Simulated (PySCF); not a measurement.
Trends in electronic spectra. Theory: TDDFT wB97X-D/def2-SVPD, vertical, gas phase, core orbitals frozen in the response (PySCF 2.14.0, density-fitted response routines). Geometries: GFN2-xTB; one conformer of each isolated species. Triplets are in the Tamm–Dancoff approximation. 'Strongest' means the level of largest summed f among the lowest 8 singlets; it needn't be the same kind of state in each.

Question: Rank by computed lowest singlet excitation energy, lowest first.
A. `CO/C=C\C(=O)F`
B. `C=C(C(=O)O)C(C)=S`
C. `CC(=O)CSC=C=O`
D. `FC(F)[Si@@H]1C[C@H]1CCl`

Answer: B (2.18 eV), C (3.74 eV), A (5.44 eV), D (6.64 eV).

```csv
SMILES,S1 (eV),LUMO (eV),strongest (eV),α (au),f (S1),S1 mainly
C=C(C(=O)O)C(C)=S,2.18,-1.08,6.35,88.3,0.000,H→L (93%)
CC(=O)CSC=C=O,3.74,0.19,6.08,85.7,0.002,H-1→L (90%)
CO/C=C\C(=O)F,5.44,0.19,5.69,61.8,0.000,H-1→L (92%)
FC(F)[Si@@H]1C[C@H]1CCl,6.64,1.37,6.64,91.1,0.230,H→L (54%)
```

H and L stand for HOMO and LUMO.

Run times: 4 timed runs behind this (TDDFT wB97X-D/def2-SVPD; inputs of 12 to 15 atoms) took 54 s to 2.2 min of wall time each, on one thread of AMD EPYC (where recorded). Some hosts were shared, so the times are rough.
